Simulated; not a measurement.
Reactions of `CS[SiH](C)S`.

Isolated molecules relaxed with PBE0-D4/def2-TZVP; ΔE leaves out vibrations. CCSD(T)/CBS is the MP2 limit (def2-TZVPP, def2-QZVPP) plus CCSD(T) − MP2 in def2-TZVPP, frozen cores. This one scheme is used for every species, atoms too. DFT in def2-TZVPP. No spin–orbit coupling; open shells (•) take unrestricted orbitals. Spin–orbit coupling would lower the free atoms: a little for C, S, Si. Bonds to Ge are less sure, by a few kJ/mol each and by 10 to 20 or more in all where they break to atoms, as the def2 sets lack core-valence functions. Scalar relativity is left out up to krypton. Each species was taken in one conformer, which may not be the lowest.

```
                                                            reaction  B2PLYP (eV)  MP2/CBS(def2) (eV)  ωB97X-V (eV)  CCSD(T)/CBS(def2) (eV)
                           `CS[SiH](C)S` + H₂O → `CS[SiH](O)S` + CH₄        -1.11               -1.01         -1.05                   -1.01
                                     `CS[SiH](C)S` → `C[Si]SC` + H₂S         2.28                2.61          2.53                    2.41
                    `CS[SiH](C)S` → `[CH2]` (triplet) + `C[SiH](S)S`         4.29                4.56          4.51                    4.41
             `CS[SiH](C)S` + `C=CC(C)C` → `C=CC(C)CC` + `C[SiH](S)S`        -0.13               -0.12         -0.13                   -0.13
                     `CS[SiH](C)S` → `[CH2]` (triplet) + `CS[SiH2]S`         4.90                5.20          5.12                    5.03
`CS[SiH](C)S` + `[BH2][GeH2][OH]` → `[BH2][GeH2][O]C` + `C[SiH](S)S`         0.40                0.53          0.40                    0.45
                                    `CS[SiH](C)S` → `CSS` + `C[SiH]`         3.94                4.36          4.14                    4.08
                            `CS[SiH](C)S` → 2 C• + 8 H• + 2 S• + Si•        46.54               47.66         47.52                   47.29
                      `CS[SiH](C)S` + `CCl` → `C[SiH](S)CCl` + CH₃SH         0.73                0.78          0.72                    0.73
                          `CS[SiH](C)S` + H₂S → `C[SiH](S)S` + CH₃SH         0.00                0.05          0.02                    0.04
```

Largest T1 diagnostic: 0.014, for `C[Si]SC`.

Wall-clock times of runs on species here (3 to 18 atoms): PBE0-D4/def2-TZVPP single point (18 runs), 0.2 to 10 s each on 2 to 4 threads, plus one NVIDIA H100 GPU for one of the runs; CCSD(T)/def2-QZVPP single point (8 runs), 1.4 s to 3.9 min each on 2 to 4 threads, plus one NVIDIA H100 GPU for one of the runs; PBE0-D4/def2-TZVP vibrational analysis (12 runs), 0.8 s to 4 min each on 2 to 4 threads; MP2/def2-QZVPP single point (10 runs), 11 to 48 s each on 2 to 4 threads, plus one NVIDIA H100 GPU for one of the runs. They ran on various AMD EPYC, Arm Neoverse and Intel Xeon processors (where recorded). Some hosts and some GPUs were shared, so the times are rough. The program was a development build.
